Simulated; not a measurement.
Results of a calculation; reference values are marked as such.
Isoelectronic series with 20 electrons, all held in the configuration [Ar] 4s2, which need not be the ground one along the series. Code: a radial shooting solver on a logarithmic mesh with Libxc functionals. Model: scalar-relativistic Kohn-Sham, PBE, spin-polarised, spherical densities, finite nucleus; Fermi nuclear charge, rms radius of each element as measured or else 0.836 A^(1/3) + 0.57 fm. Total energies (hartree) and mean radii <r> (bohr):

ion	E (hartree)	4s	3p
Ca	-680.32405	4.020	1.271
Ni8+	-1493.17988	1.492	0.6796
Kr16+	-2642.74771	0.9696	0.4680
Ru24+	-4139.72759	0.7204	0.3569
Te32+	-5999.24707	0.5718	0.2878
Nd40+	-8241.3440	0.4721	0.2405
Er48+	-10892.0550	0.4002	0.2060
Os56+	-13985.4908	0.3454	0.1796
Po64+	-17566.4071	0.3019	0.1587
U72+	-21694.1353	0.2664	0.1417
Fm80+	-26452.6625	0.2364	0.1275
Hs88+	-31957.8906	0.2105	0.1156

Run times: 12 timed runs behind this took 0.12 to 0.14 s of wall time each (median 0.13 s), on one thread (processor not recorded).
